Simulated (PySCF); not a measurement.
C2H14Si4. Atoms are numbered in the order given.

```xyz
20

Si     3.6703     1.1331    -0.3706
C      2.3799    -0.0053     0.3918
Si     0.6286     0.2305    -0.2764
Si    -0.8614    -1.2684     0.7499
C     -2.5599    -1.2774    -0.0763
Si    -3.3750     0.4130    -0.2158
H      3.7472     0.9093    -1.8472
H      3.3056     2.5628    -0.1279
H      5.0238     0.8835     0.2168
H      2.6844    -1.0529     0.2257
H      2.3651     0.1539     1.4838
H      0.1849     1.6411    -0.0366
H      0.6162     0.0065    -1.7590
H     -1.0050    -0.8868     2.1926
H     -0.2573    -2.6409     0.7112
H     -2.4536    -1.6970    -1.0914
H     -3.2238    -1.9565     0.4856
H     -3.4572     1.0672     1.1266
H     -4.7570     0.3002    -0.7760
H     -2.5679     1.2921    -1.1173
```
Charge 0, spin multiplicity 1.

Geometry optimised at PBE0-D3(BJ)/def2-SVP. The structure was generated by enumeration, and PubChem lists no compound with its InChIKey, so it may never have been made. The values are those of a single conformer.

The numbers are results of PBE/def2-TZVP (PySCF), not measurements.

Atomic charges (e):

```
atom  meta-Löwdin    IAO
----  -----------  -----
Si1          0.43      ?
C2          -0.65  -0.81
Si3          0.33   0.42
Si4          0.34   0.43
C5          -0.66  -0.81
Si6          0.43      ?
H7          -0.08  -0.11
H8          -0.08  -0.11
H9          -0.08  -0.11
H10          0.14      ?
H11          0.14      ?
H12         -0.07      ?
H13         -0.08      ?
H14         -0.08      ?
H15         -0.08      ?
H16          0.14      ?
H17          0.14      ?
H18         -0.08  -0.11
H19         -0.08  -0.10
H20         -0.08  -0.11
```

Question: Some entries are withheld; supply them. (Estimate from the structure and the level; the computed values follow.)

Answer: 
- Si1, IAO: 0.57
- Si6, IAO: 0.56
- H10, IAO: 0.17
- H11, IAO: 0.17
- H12, IAO: -0.10
- H13, IAO: -0.10
- H14, IAO: -0.10
- H15, IAO: -0.10
- H16, IAO: 0.17
- H17, IAO: 0.17

Question: Give the Mayer and Wiberg (Löwdin basis) orders of the bonds. (An estimate is asked for; the answer gives what the named calculation found.)

Answer: 
```
bond     Mayer  Wiberg
-------  -----  ------
Si1–C2    1.00    1.23
C2–Si3    1.00    1.20
Si3–Si4   0.95    1.08
Si4–C5    0.99    1.20
C5–Si6    1.00    1.23
Si1–H7    0.95    0.95
Si1–H8    0.95    0.95
Si1–H9    0.94    0.95
C2–H10    0.91    0.83
C2–H11    0.91    0.83
Si3–H12   0.93    0.91
Si3–H13   0.93    0.91
Si4–H14   0.93    0.91
Si4–H15   0.93    0.91
C5–H16    0.91    0.83
C5–H17    0.91    0.83
Si6–H18   0.95    0.95
Si6–H19   0.94    0.95
Si6–H20   0.95    0.94
```
